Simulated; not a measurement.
The numbers below are computed, except where a source is named.
Species: Sm. Configuration: [Xe] 4f6 6s2. Code: a radial shooting solver on a logarithmic mesh with Libxc functionals. Model: scalar-relativistic Kohn-Sham, LDA (Slater exchange, Perdew-Wang correlation), spin-polarised, spherical densities, point nucleus; open shells are filled with parallel spins first (spin-orbit coupling, left out, can overturn this in heavy ions).

Normalised radial functions P(r) = r R(r), r in bohr:

```
   r/bohr * 5d down (the largest magnitude, 0.536, reaches the edge; | marks zero)
 0.003279                             *
 0.004444                             *
 0.006071                             *
 0.008294                             *
  0.01133                             *
  0.01548                             *
  0.02098                             *
  0.02866                             |*
  0.03916                             |*
  0.05349                             | *
  0.07308                             |   *
  0.09904                             |    *
   0.1353                             |      *
   0.1848                             |     *
   0.2525                             |*
   0.3422                        *    |
   0.4676                   *         |
   0.6388                     *       |
   0.8727                             |*
    1.192                             |             *
    1.616                             |                      *
    2.207                             |                          *
    3.016                             |                        *
     4.12                             |                    *
    5.628                             |             *
    7.628                             |       *
    10.42                             |  *
    14.24                             |*
```

5d down (empty): eigenvalue -1.483 eV, 2 radial nodes at r = 0.270, 0.841 bohr, <r> = 3.55 bohr, 90 % of the charge inside 5.99 bohr.

Time and hardware: the run behind this took 0.28 s of wall time on one thread (processor not recorded).
